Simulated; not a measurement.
Molecular dynamics of CH$_{9}$AlBNSSi

input.yaml

```yaml
crystal:
  periodic: [false, false, false]
  atoms:
    - { symbol: "N", position_ang: [-1.725218, 0.227399, -0.097925] }
    - { symbol: C, position_ang: [-0.570936, -0.7427, -0.106229] }
    - { symbol: B, position_ang: [0.818363, -0.041376, 0.216261] }
    - { symbol: Si, position_ang: [2.38266, -1.154883, 0.852031] }
    - { symbol: S, position_ang: [0.986929, 1.739134, -0.017105] }
    - { symbol: Al, position_ang: [-1.164202, 1.993311, -0.945194] }
    - { symbol: H, position_ang: [-2.544901, -0.157404, -0.57044] }
    - { symbol: H, position_ang: [-1.990356, 0.444193, 0.86494] }
    - { symbol: H, position_ang: [-0.493851, -1.155622, -1.123174] }
    - { symbol: H, position_ang: [-0.786548, -1.586275, 0.560938] }
    - { symbol: H, position_ang: [2.286553, -2.585894, 0.35408] }
    - { symbol: H, position_ang: [3.724356, -0.606364, 0.438487] }
    - { symbol: H, position_ang: [2.366961, -1.240812, 2.366949] }
    - { symbol: H, position_ang: [-2.083532, 3.107898, -0.235817] }
    - { symbol: H, position_ang: [-1.228178, 1.708695, -2.528502] }
magnetization:
  spin_polarized: true
basis:
  gaussian: { orbitals: "6-31G" }
hamiltonian:
  xc: pbe0
  dispersion: d4
md:
  timestep: 1.0
  n_steps: 138
  ensemble: nvt_langevin
  temperature: 300.0
  initial_velocities: maxwell_boltzmann
  seed: 981114
  friction: 0.005
```

Command:

```bash
$ dft run input.yaml --threads 2 --pin off --max-ram 3072MiB --backend cpu --events-out ev --progress --plain --runs-dir out
```

It starts from a partly relaxed structure (largest force component 0.09 eV/Å).

Output, in part (step lines, the closing report, with atoms numbered from 0):

```
md step     0: t =     0.00 fs  T =   280.0 K  F+E_penalty+E_count = -28644.18543009 eV  E_kin = 0.542892 eV  (26 SCF iters)
[... lines left out ...]
Total energy: -28643.90991085 eV, -1052.6442736842 hartree
Atom 0 at    -1.705254     0.003336    -0.708115 Å, force    -0.699194     0.087467    -0.782307 eV/Å
Atom 1 at    -0.447367    -0.836932    -0.600012 Å, force    -0.961892     0.175065     0.401362 eV/Å
Atom 2 at     0.692567    -0.125682     0.228212 Å, force    -0.018301     0.388880    -0.389327 eV/Å
Atom 3 at     2.419290    -1.066394     0.699130 Å, force    -0.053961    -0.483486     0.381074 eV/Å
Atom 4 at     0.602311     1.686699     0.418232 Å, force    -0.084546    -0.187172     0.138627 eV/Å
Atom 5 at    -1.156095     1.944923    -1.152718 Å, force     0.379803    -0.595738    -0.523578 eV/Å
Atom 6 at    -2.402982    -0.394229    -1.382580 Å, force     0.876896     0.429099     0.684018 eV/Å
Atom 7 at    -2.189759     0.171551     0.170823 Å, force     0.068082    -0.479638     0.380904 eV/Å
Atom 8 at    -0.119844    -0.897535    -1.633379 Å, force     0.458453    -0.329846    -0.386399 eV/Å
Atom 9 at    -0.677382    -1.849950    -0.234383 Å, force    -0.017987     0.143186    -0.124335 eV/Å
Atom 10 at     2.476610    -1.777782     2.059469 Å, force    -0.072330     0.382985    -0.283876 eV/Å
Atom 11 at     2.875337    -2.152698    -0.252943 Å, force    -0.259897     0.044212    -0.124781 eV/Å
Atom 12 at     3.433402    -0.000514     0.587786 Å, force     0.540328     0.255008     0.218507 eV/Å
Atom 13 at    -2.448120     2.847617    -0.967096 Å, force    -0.173730     0.155281     0.339714 eV/Å
Atom 14 at    -0.558514     1.816800    -2.652441 Å, force     0.018275     0.014697     0.070395 eV/Å
Dipole moment:    -0.901988    -0.797804    -0.134352 e Å
```

The steps, from the saved trajectory:

```json
{"time (fs)": "0", "T (K)": "280", "potential energy less start (eV)": "0.000"}
{"time (fs)": "4", "T (K)": "234", "potential energy less start (eV)": "0.133"}
{"time (fs)": "8", "T (K)": "181", "potential energy less start (eV)": "0.260"}
{"time (fs)": "12", "T (K)": "178", "potential energy less start (eV)": "0.256"}
{"time (fs)": "16", "T (K)": "207", "potential energy less start (eV)": "0.184"}
{"time (fs)": "20", "T (K)": "207", "potential energy less start (eV)": "0.136"}
{"time (fs)": "24", "T (K)": "194", "potential energy less start (eV)": "0.186"}
{"time (fs)": "28", "T (K)": "167", "potential energy less start (eV)": "0.202"}
{"time (fs)": "32", "T (K)": "175", "potential energy less start (eV)": "0.182"}
{"time (fs)": "36", "T (K)": "205", "potential energy less start (eV)": "0.190"}
{"time (fs)": "40", "T (K)": "199", "potential energy less start (eV)": "0.219"}
{"time (fs)": "44", "T (K)": "183", "potential energy less start (eV)": "0.225"}
{"time (fs)": "48", "T (K)": "168", "potential energy less start (eV)": "0.216"}
{"time (fs)": "52", "T (K)": "175", "potential energy less start (eV)": "0.208"}
{"time (fs)": "56", "T (K)": "156", "potential energy less start (eV)": "0.249"}
{"time (fs)": "60", "T (K)": "147", "potential energy less start (eV)": "0.263"}
{"time (fs)": "64", "T (K)": "128", "potential energy less start (eV)": "0.299"}
{"time (fs)": "68", "T (K)": "162", "potential energy less start (eV)": "0.253"}
{"time (fs)": "72", "T (K)": "185", "potential energy less start (eV)": "0.202"}
{"time (fs)": "76", "T (K)": "199", "potential energy less start (eV)": "0.199"}
{"time (fs)": "80", "T (K)": "120", "potential energy less start (eV)": "0.340"}
{"time (fs)": "84", "T (K)": "148", "potential energy less start (eV)": "0.301"}
{"time (fs)": "88", "T (K)": "199", "potential energy less start (eV)": "0.232"}
{"time (fs)": "92", "T (K)": "227", "potential energy less start (eV)": "0.202"}
{"time (fs)": "96", "T (K)": "182", "potential energy less start (eV)": "0.302"}
{"time (fs)": "100", "T (K)": "225", "potential energy less start (eV)": "0.223"}
{"time (fs)": "104", "T (K)": "230", "potential energy less start (eV)": "0.227"}
{"time (fs)": "108", "T (K)": "186", "potential energy less start (eV)": "0.313"}
{"time (fs)": "112", "T (K)": "213", "potential energy less start (eV)": "0.280"}
{"time (fs)": "116", "T (K)": "218", "potential energy less start (eV)": "0.269"}
{"time (fs)": "120", "T (K)": "219", "potential energy less start (eV)": "0.247"}
{"time (fs)": "124", "T (K)": "185", "potential energy less start (eV)": "0.308"}
{"time (fs)": "128", "T (K)": "185", "potential energy less start (eV)": "0.312"}
{"time (fs)": "132", "T (K)": "190", "potential energy less start (eV)": "0.313"}
{"time (fs)": "136", "T (K)": "209", "potential energy less start (eV)": "0.306"}
```

The run went to its last step. The mean temperature of the second half is 35 % below the set value. A run of 0.14 ps of so small a system gives no equilibrium averages. Limits of this set-up: no polarisation functions.

The same pairs are bonded in the first frame and the last. Pairs count as bonded within 1.25 times the sum of covalent radii (0.12 Å more for H–H).

Last frame:

```xyz
15
Properties=species:S:1:pos:R:3
N -1.705 0.003 -0.708
C -0.447 -0.837 -0.600
B 0.693 -0.126 0.228
Si 2.419 -1.066 0.699
S 0.602 1.687 0.418
Al -1.156 1.945 -1.153
H -2.403 -0.394 -1.383
H -2.190 0.172 0.171
H -0.120 -0.897 -1.633
H -0.677 -1.850 -0.234
H 2.477 -1.778 2.059
H 2.875 -2.153 -0.253
H 3.433 -0.001 0.588
H -2.448 2.848 -0.967
H -0.558 1.817 -2.652
```

Time of the run: 22 min on 2 threads of Arm Neoverse N1, with other jobs on the host, peak memory 0.35 GiB.
